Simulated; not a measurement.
Values are calculated unless marked as measured or tabulated.
All-electron atom: Fl in [Rn] 5f14 6d10 7s2 7p(up 1, down 1) (spins set by hand, not the high-spin state).

Code: a radial shooting solver on a logarithmic mesh with Libxc functionals. Model: scalar-relativistic Kohn-Sham, PBE, spin-polarised, spherical densities, point nucleus.

Energy parts (Ry):
part                        energy
total                  -98871.7521
kinetic                136457.8842
electron-nucleus      -268743.3512
Hartree                 34832.6815
exchange-correlation    -1418.9666

Orbitals (lengths in bohr, moments of r in powers of bohr; <r^-3> diverges for s and p1/2):
| orbital | occ. | eigenvalue (Ry) | <r> | <r^-3> |
|---|---|---|---|---|
| 1s | 2 | -14987.62 | 0.009354 | - |
| 2s | 2 | -3081.587 | 0.03942 | - |
| 2p | 6 | -2257.972 | 0.04060 | 127200 |
| 3s | 2 | -828.9147 | 0.1035 | - |
| 3p | 6 | -610.4076 | 0.1145 | 33770 |
| 3d | 10 | -487.8371 | 0.1060 | 2865 |
| 4s | 2 | -239.0389 | 0.2208 | - |
| 4p | 6 | -168.6680 | 0.2511 | 9884 |
| 4d | 10 | -122.0771 | 0.2595 | 792.7 |
| 4f | 14 | -79.48417 | 0.2459 | 186.0 |
| 5s | 2 | -63.28361 | 0.4347 | - |
| 5p | 6 | -39.84718 | 0.5084 | 2861 |
| 5d | 10 | -22.76607 | 0.5720 | 204.0 |
| 5f | 14 | -7.22035 | 0.6727 | 35.80 |
| 6s | 2 | -12.11956 | 0.8772 | - |
| 6p | 6 | -5.68870 | 1.106 | 598.3 |
| 6d | 10 | -1.25670 | 1.546 | 26.09 |
| 7s | 2 | -1.16266 | 2.147 | - |
| 7p | 2 | -0.23571 | 3.620 | 39.91 |

The highest occupied level is 7p at -3.207 eV. Summed over all electrons, <r^2> = 94.12 bohr^2, which gives a Langevin (diamagnetic) susceptibility term of -74.5 x 10^-6 cm^3/mol. The density falls to 0.001 e/bohr^3 at r = 4.85 bohr.

Timing: the calculation behind this took 0.43 s of wall time on one thread (processor not recorded).
